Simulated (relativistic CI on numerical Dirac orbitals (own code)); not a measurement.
Energy levels of Mc⁷⁴⁺

Computed by Dirac-Coulomb-Breit CI, KLI orbitals optimised for each configuration, a model potential for QED, unscaled Slater integrals (own radial code, finite nucleus).

Configurations in the expansion (outside the closed core [Ar] 3d10): 4s2.4p6.4d5, 4s2.4p6.4d4.4f, 4s2.4p5.4d6, 4s.4p6.4d5.4f, 4p6.4d7, 4p5.4d8, 4s2.4p6.4d3.5s2, 4s2.4p6.4d2.4f.5s2, 4s.4p6.4d3.4f.5s2. Double excitations out of closed p, d and f shells are left out; levels of such configurations are missing from the list, as are those of other unlisted configurations, and high levels can miss mixing partners.

The lowest level is 4s2.4p6.4d5 2D_5/2, with 29 % of that term; Hund's rules for 4s2.4p6.4d5 give 6S with J = 5/2, of which the calculation keeps J, while another term leads.

```
No.  Configuration  Term     J   E (eV)    %  Landé g
  1    4s2.4p6.4d5    2D   5/2    0.000   29    1.207
  2    4s2.4p6.4d5    6S   5/2  168.220   27    1.303
  3    4s2.4p6.4d5    4G   7/2  176.587   28    1.166
  4    4s2.4p6.4d5    2H  11/2  177.853   48    1.082
  5    4s2.4p6.4d5    4D   3/2  178.237   36    1.092
  6    4s2.4p6.4d5    2G   9/2  182.303   39    1.120
  7    4s2.4p6.4d5    2D   5/2  185.659   44    1.113
  8    4s2.4p6.4d5    2F   7/2  188.488   39    1.046
  9    4s2.4p6.4d5    2S   1/2  190.039   38    1.662
 10    4s2.4p6.4d5    2D   3/2  203.736   69    0.813
 11    4s2.4p6.4d5    6S   5/2  343.702   41    1.345
 12    4s2.4p6.4d5    4D   7/2  350.955   52    1.203
 13    4s2.4p6.4d5    4G  11/2  351.399   52    1.090
 14    4s2.4p6.4d5    4G   9/2  352.841   66    1.138
 15    4s2.4p6.4d5    2I  13/2  355.589  100    1.063
 16    4s2.4p6.4d5    4D   1/2  356.692   80    0.390
 17    4s2.4p6.4d5    4P   3/2  357.917   54    1.149
 18    4s2.4p6.4d5    2F   5/2  358.477   42    1.017
 19    4s2.4p6.4d5    2H   9/2  362.740   53    1.095
 20    4s2.4p6.4d5    2G   7/2  364.599   61    0.978
 21    4s2.4p6.4d5    4F   5/2  365.894   66    1.048
 22    4s2.4p6.4d5    2D   3/2  365.925   81    0.863
 23    4s2.4p6.4d5    4P   1/2  371.025   52    1.725
 24    4s2.4p6.4d5    2G   7/2  371.310   50    1.021
 25     4d4(3P).4f   4G°   5/2  376.345   29    0.834
 26    4s2.4p6.4d5    2G   9/2  377.962   82    1.100
 27    4s2.4p6.4d5    2P   3/2  389.053   74    1.172
 28    4s2.4p6.4d5    2D   5/2  392.953   84    1.170
 29     4d4(1S).4f   2F°   7/2  445.146   19    1.140
 30    4p5.4d6(3F)   4G°  11/2  503.723   44    1.241
```

Energies count from the lowest computed level; ° marks odd parity. Percentages are summed over parent terms; the parents shown are those of the largest component, closed shells are left out there.

The mean weight of the leading LS term, summed over parents, in these 30 levels is 53 %, and that of the leading jj configuration (from the same eigenvectors) 99 %, so jj coupling describes them better and the LS labels are nominal.

At this charge energies of transitions that change n are usually good to better than 1 %, and those within a shell (Δn = 0) to a few per cent.

LS names give the leading component of a level, which can be under half, so a name can repeat, a term be missing and a line seem to break the LS rules.

Timing: the calculation behind this took 1.7 s of wall time on one thread of Intel Xeon Platinum 8259CL (Skylake/Cascade Lake). The host was shared with other jobs.
